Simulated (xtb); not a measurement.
Intended: H$_{7}$Si$_{3}$, charge +1, singlet, geometry from GFN2-xTB (a state made from the parent by changing its charge), atoms displaced at random by about 0.06 Å a coordinate, GFN2-xTB (xtb).

The xtb input:
```
$ xtb mol.xyz --gfn 2 --chrg 1 --uhf 0 --ohess --alpb eher --json

# file mol.xyz
10

Si     2.30574434     0.28097940     0.20359387
Si     0.04372741    -0.28554943    -0.31401617
Si    -2.27598319     0.02736141     0.11695377
H      2.98228205    -0.95604787     0.63729172
H      2.09309560     1.36324282     1.27959657
H      2.86480909     0.87748484    -0.99749318
H      0.06350439    -1.33438018    -1.51022941
H     -2.90694420    -1.31680839     0.27561727
H     -2.69181330     0.78368955    -0.83074382
H     -2.24871889     0.75076698     1.59192291
```

What the program printed (banner, timings and long lists left out):

```
   ID    Z sym.   atoms
    1   14 Si     1-3
    2    1 H      4-10

           -------------------------------------------------
          |                Calculation Setup                |
           -------------------------------------------------

########################################################################
[ERROR] Program stopped due to fatal error
-2- Could not setup defaults
-1- solv_model_loadInternalParam: solvent: 'eher' is not parametrized
########################################################################
```

Question: Why isn't this the intended calculation, and what should change?

Answer: The solvent name is misspelt. The program stops before any SCF cycle: `-1- solv_model_loadInternalParam: solvent: 'eher' is not parametrized`. Mend: a solvent from the ALPB list, or none as in the mended run.
```diff
-$ xtb mol.xyz --gfn 2 --chrg 1 --uhf 0 --ohess --alpb eher --json
+$ xtb mol.xyz --gfn 2 --chrg 1 --uhf 0 --ohess --json
```
The mended run, in the gas phase, converges to -8.31320 Eh, but its Hessian shows two small imaginary frequencies (25i and 21i cm⁻¹), so that geometry is not a confirmed minimum.
